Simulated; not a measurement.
A set of 12 reactions (hydrogenolysis), with CCSD(T)/CBS values in kJ/mol:

| reaction | ΔE |
| --- | --- |
| `NB(O)NCF` + H₂ → `CNB(N)O` + H–F | -69.1 |
| `[InH2][C]1=NC1` + H₂ → `C1=NC1` + `[InH3]` | 0.4 |
| `N[SiH]([SiH3])[SnH3]` + H₂ → `[SiH3][SiH2][SnH3]` + NH₃ | 8.7 |
| `B[CH](Cl)[GaH][OH]` + H₂ → `[OH][GaH2]` + `BCCl` | -12.6 |
| `P[Se][SiH2][SeH]` + H₂ → `P[SeH]` + `[SiH3][SeH]` | 51.6 |
| `[SiH3][O][Sn][O][SiH3]` + H₂ → SiH₄ + `[OH][Sn][O][SiH3]` | 84.7 |
| `[CH3][GeH2][O]C=O` + H₂ → `[CH3][GeH3]` + `O=CO` | 26.2 |
| `[OH][Al]([OH])[CH]1B[SiH2]1` + H₂ → `[OH][AlH][OH]` + `B1C[SiH2]1` | 52.7 |
| `N/C=C/[CH2][AlH2]` + H₂ → `C/C=C/N` + `[AlH3]` | -3.5 |
| `CCCOCF` + H₂ → `CCCOC` + H–F | -71.1 |
| `COB(S)Cl` + H₂ → `COBCl` + H₂S | 43.0 |
| `CB[BH][InH][NH2]` + H₂ → `[NH2][InH2]` + `BBC` | 2.5 |

Computed with an electronic-structure code on PBE0-D4/def2-TZVP structures; ΔE is electronic, products minus reactants. CCSD(T)/CBS adds triple-zeta CCSD(T) − MP2 to the extrapolated MP2 energy (def2 sets, frozen cores). This one scheme is used for every species. Double bonds are as drawn, so ΔE can hold a change between cis and trans. DFT in def2-TZVPP. B3LYP here is the variant with VWN-RPA as its local correlation; programs differ in this. def2 core potentials past Kr. For Ga, Ge, In, Se, Sn outer-core shells are correlated without core-valence functions, which leaves a few kJ/mol of doubt a bond. Scalar relativity is left out up to krypton. Each species was taken in one conformer, which may not be the lowest. Close contacts that the SMILES don't draw, and that count in the energies: Cl···B 2.10 Å in `B[CH](Cl)[GaH][OH]`.

Problem. Give the mean, mean absolute and largest difference (level minus CCSD(T)/CBS, kJ/mol) for: r2SCAN-D4, ωB97X-V, ωB97M-V, B2PLYP, PBE0, B3LYP, MP2/def2-TZVPP, SCS-MP2/def2-TZVPP, CCSD/def2-TZVPP, CCSD(T)/def2-TZVPP, HF/def2-QZVPP, MP2/def2-QZVPP, SCS-MP2/def2-QZVPP, HF/CBS(def2). (Estimate.)

Solution. The program gave:
```
             level   mean  mean absolute  largest
         r2SCAN-D4    5.0            6.6     17.5
           ωB97X-V   -3.3            8.1    -15.4
           ωB97M-V   -1.5            6.0     12.1
            B2PLYP   -5.8            8.3    -14.7
              PBE0   -6.6            8.9    -18.5
             B3LYP  -11.9           15.3    -26.0
    MP2/def2-TZVPP    4.9            5.1      9.0
SCS-MP2/def2-TZVPP   -1.7            3.5     -7.9
   CCSD/def2-TZVPP   -7.8            8.1    -14.2
CCSD(T)/def2-TZVPP   -1.9            3.3     -7.4
     HF/def2-QZVPP  -26.7           27.4    -63.4
    MP2/def2-QZVPP    6.0            7.0     10.6
SCS-MP2/def2-QZVPP   -1.0            2.9     -6.0
      HF/CBS(def2)  -26.7           27.4    -63.6
```

The largest T1 diagnostic in the set is 0.016, for `[OH][Sn][O][SiH3]` (customary mark 0.02).

CCSD(T)/CBS is a level of theory with its own doubt, and the functionals carry their triple-zeta basis error, so these figures describe this set and don't rank the functionals.

Wall times of runs on species here (2 to 15 atoms): PBE0-D4/def2-TZVPP single point (36 runs), 0.05 to 19 s each on 2 to 4 threads, plus one NVIDIA H100 GPU for 2 of the runs; wB97X-V/def2-TZVPP single point (36 runs), 0.15 to 30 s each on 2 to 4 threads, plus one NVIDIA H100 GPU for 2 of the runs; wB97M-V/def2-TZVPP single point (36 runs), 0.15 to 41 s each on 2 to 4 threads, plus one NVIDIA H100 GPU for 2 of the runs; CCSD(T)/def2-QZVPP single point (11 runs), 0.15 s to 8 min each on 2 to 4 threads, plus one NVIDIA H100 GPU for 2 of the runs; MP2/def2-QZVPP single point (25 runs), 5 to 74 s each on 2 to 4 threads, plus one NVIDIA H100 GPU for 2 of the runs; PBE0-D4/def2-TZVP vibrational analysis (33 runs), 0.15 s to 7.7 min each on 2 to 4 threads, plus one NVIDIA H100 GPU for one of the runs. They ran on various AMD EPYC, Arm Neoverse and Intel Xeon processors (where recorded). Some hosts and some GPUs were shared with other jobs. The program was a development build.
